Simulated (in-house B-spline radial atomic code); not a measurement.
**Ts+: [Xe] 4f14 5d10 5f14 6s2 (6p1/2)1 (6p3/2)4 6d10 7s2 7p5 (with a hole in an inner shell)**

Method: Dirac-Kohn-Sham PBE0, spherical fractional occupations, Fermi nucleus of rms radius 6.1289 fm. Calculated with a radial B-spline atomic code at the basis-set limit.

Screening seen three ways: the hydrogenic charge with the same mean radius, Z_r = [3n² - l(l+1)]/(2<r>), the one with the same energy, Z_e = n√(-2ε), and Slater's rules. Values are occupation-weighted means over j. An effective charge above Z reflects the relativistic contraction of the inner shells.

```csv
shell,electrons,ε (eV),<r> (bohr),Z_r,Z_e,Slater
1s,2,-216510,0.008989,166.86,126.15,116.70
2s,2,-45083,0.0368,163.05,115.13,112.85
2p,6,-34793,0.03759,133.01,101.14,112.85
3s,2,-12260,0.09839,137.21,90.05,105.75
3p,6,-9474.5,0.1074,116.42,79.17,105.75
3d,10,-7176,0.1026,102.35,68.90,95.85
4s,2,-3619.3,0.2113,113.57,65.24,89.25
4p,6,-2700.7,0.2367,97.18,56.36,89.25
4d,10,-1870.6,0.25,84.01,46.90,77.85
4f,14,-1250.5,0.2367,76.06,38.35,66.45
5s,2,-1009.1,0.4156,90.24,43.06,59.35
5p,6,-694.03,0.4778,76.39,35.71,59.35
5d,10,-395,0.5449,63.31,26.94,45.85
6s,2,-225.7,0.8231,65.61,24.44,27.70
5f,14,-160.16,0.6255,50.36,17.15,34.45
6p,5,-121.9,1.029,51.49,17.96,27.70
6d,10,-45.783,1.322,38.58,11.01,14.85
7s,2,-36.921,1.824,40.29,11.53,8.45
7p,5,-16.78,2.541,28.54,7.77,8.45
```

The least bound orbital is 7p3/2 at -13.43 eV, and it is also the most diffuse (<r> = 2.772 bohr). The part-filled 6p shell lies below the filled 7s shell in orbital energy.

Caution: exact exchange at fractional occupations of open shells leaves self-interaction of up to several eV.

Time and hardware: the run behind this took 2.1 s of wall time on one thread (processor not recorded).
